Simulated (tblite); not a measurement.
Parent: `[CH3:1][c:2]1[n:3][n:4][c:5]([CH:6]2[CH2:7][CH2:8]2)[o:9]1` with N4–C5–C6–C7 -146°, C6H8N2O.

The geometries are computed with GFN2-xTB (gas phase). One conformer each, not checked by frequencies here.

| coordinate of the parent | value |
| --- | --- |
| C1–C2 | 1.477 Å |
| C2–N3 | 1.289 Å |
| N3–N4 | 1.352 Å |
| N4–C5 | 1.294 Å |
| C5–C6 | 1.455 Å |
| C6–C7 | 1.508 Å |
| C7–C8 | 1.490 Å |
| C5–O9 | 1.356 Å |
| C2–O9 | 1.358 Å |
| C6–C8 | 1.508 Å |
| C1–C2–N3 | 127.8° |
| C1–C2–O9 | 120.6° |
| N3–C2–O9 | 111.6° |
| C2–N3–N4 | 107.4° |
| N3–N4–C5 | 107.1° |
| N4–C5–C6 | 126.8° |
| N4–C5–O9 | 111.6° |
| C6–C5–O9 | 121.6° |
| C5–C6–C7 | 119.3° |
| C5–C6–C8 | 119.2° |
| C7–C6–C8 | 59.2° |
| C6–C7–C8 | 60.4° |
| C6–C8–C7 | 60.4° |
| C2–O9–C5 | 102.4° |

Task: How does the shared frame change in `[CH3:1][S:2][c:3]1[n:4][n:5][c:6]([CH3:7])[o:8]1` with C1–S2–C3–N4 0°, C4H6N2OS? Atoms pair as C1 = C7, C2 = C6, N3 = N5, N4 = N4, C5 = C3, O9 = O8 (parent first).

Result: 
| parent | relative | value in the relative | change |
| --- | --- | --- | --- |
| C1–C2 | C7–C6 | 1.475 Å | -0.002 |
| C2–N3 | C6–N5 | 1.288 Å | -0.001 |
| N3–N4 | N5–N4 | 1.351 Å | -0.001 |
| N4–C5 | N4–C3 | 1.297 Å | +0.003 |
| C5–O9 | C3–O8 | 1.351 Å | -0.005 |
| C2–O9 | C6–O8 | 1.363 Å | +0.005 |
| C1–C2–N3 | C7–C6–N5 | 127.9° | +0.1 |
| C1–C2–O9 | C7–C6–O8 | 120.6° | 0.0 |
| N3–C2–O9 | N5–C6–O8 | 111.5° | -0.1 |
| C2–N3–N4 | C6–N5–N4 | 107.8° | +0.4 |
| N3–N4–C5 | N5–N4–C3 | 106.2° | -0.9 |
| N4–C5–O9 | N4–C3–O8 | 112.5° | +0.9 |
| C2–O9–C5 | C6–O8–C3 | 101.9° | -0.5 |

Of the parent's bonds, C5–O9 and C2–O9 change most and about equally (-0.005 to +0.005 Å). Bonds of the relative outside the shared frame: C1–S2 1.815, S2–C3 1.721 Å. Point group Cs → Cs.

Task: How does the shared frame change in `[SiH3:1][c:2]1[n:3][n:4][c:5]([CH:6]2[CH2:7][CH2:8]2)[o:9]1` with N4–C5–C6–C7 141°, C5H8N2OSi? Atoms pair as C2 = C2, N3 = N3, N4 = N4, C5 = C5, C6 = C6, C7 = C8, C8 = C7, O9 = O9 (parent first).

Result: 
```csv
parent,relative,value in the relative,change
C2–N3,C2–N3,1.293 Å,+0.004
N3–N4,N3–N4,1.347 Å,-0.005
N4–C5,N4–C5,1.297 Å,+0.003
C5–C6,C5–C6,1.455 Å,0.000
C6–C7,C6–C8,1.507 Å,-0.001
C7–C8,C8–C7,1.489 Å,-0.001
C5–O9,C5–O9,1.351 Å,-0.005
C2–O9,C2–O9,1.359 Å,+0.001
C6–C8,C6–C7,1.509 Å,+0.001
N3–C2–O9,N3–C2–O9,110.9°,-0.7
C2–N3–N4,C2–N3–N4,107.8°,+0.4
N3–N4–C5,N3–N4–C5,106.9°,-0.2
N4–C5–C6,N4–C5–C6,126.3°,-0.5
N4–C5–O9,N4–C5–O9,111.5°,-0.1
C6–C5–O9,C6–C5–O9,122.1°,+0.5
C5–C6–C7,C5–C6–C8,119.8°,+0.5
C5–C6–C8,C5–C6–C7,119.1°,-0.1
C7–C6–C8,C8–C6–C7,59.2°,0.0
C6–C7–C8,C6–C8–C7,60.5°,+0.1
C6–C8–C7,C6–C7–C8,60.3°,-0.1
C2–O9–C5,C2–O9–C5,102.9°,+0.5
```

Of the parent's bonds, C2–N3, N3–N4 and C5–O9 change most and about equally (-0.005 to +0.004 Å). Bonds of the relative outside the shared frame: Si1–C2 1.876 Å.

Timing: of two of the runs behind this (GFN2-xTB geometry optimisation; inputs of 14 to 17 atoms), the shorter needed 0.6 s of wall time and the longer 0.92 s, on one thread of Arm Neoverse V1 or Arm Neoverse V2. The hosts were shared, so the times are rough.
